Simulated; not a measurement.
Results of a calculation; reference values are marked as such.
At3+, configuration [Xe] 4f14 5d9 6s2 6p2 7s1 (not the ground configuration). Code: a radial shooting solver on a logarithmic mesh with Libxc functionals. Model: non-relativistic Kohn-Sham, BLYP, spin-polarised, spherical densities, point nucleus; open shells are filled with parallel spins first (spin-orbit coupling, left out, can overturn this in heavy ions); relativity is left out, which matters for an element this heavy.

Normalised radial functions P(r) = r R(r), r in bohr:

```
   r/bohr * 5d down, o 6s up (the largest magnitude, 1.07, reaches the edge; | marks zero, & curves that meet)
 0.002854                             *o
 0.004575                             * o
 0.007393                             * o
  0.01185                             * o
    0.019                             |&
  0.03046                           o | *
  0.04884                         o   |    *
  0.07893                            o|         *
   0.1265                             |    o  *
   0.2029                        *    |o
   0.3252              *      o       |
   0.5214                             |   *o
   0.8427                             |        o                 *
    1.351              o              |                    *
    2.166         o                   |    *
    3.472                       o     *
    5.567                             &
    8.996                             &
```

5d down: eigenvalue -82.800 eV, 2 radial nodes at r = 0.177, 0.492 bohr, <r> = 1.08 bohr, 90 % of the charge inside 1.58 bohr. 6s up: eigenvalue -47.616 eV, 5 radial nodes at r = 0.0226, 0.0840, 0.208, 0.459, 1.03 bohr, <r> = 1.97 bohr, 90 % of the charge inside 2.78 bohr.

Timing: the run behind this took 0.28 s on one thread (processor not recorded).
